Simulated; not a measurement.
A geometry relaxed with B3LYP-D3(BJ)/def2-SVP, charge 0, multiplicity 1:

```xyz
10

Si     1.4976    -0.1914     0.7820
H      2.0406    -0.3383    -0.6163
Si    -1.4969    -0.0312    -0.8053
H      2.6246     0.2404     1.6544
Si    -0.3094     1.3971     1.2307
H     -2.6261     0.5660    -1.5705
H     -2.0389    -0.4600     0.5342
Si     0.3064     1.6195    -0.9216
H     -0.9714    -1.2676    -1.4513
H      0.9737    -1.5342     1.1635
```

Question: Write the SMILES, with formal bond orders, of the molecule as it was drawn before relaxation.

Answer: disilyne with silyl groups `[SiH3][Si]#[Si][SiH3]`. The triple bond is only formal here: in the relaxed geometry each silyl group leans over the central Si–Si bond towards the far silicon, unlike in an ordinary trans-bent disilyne.
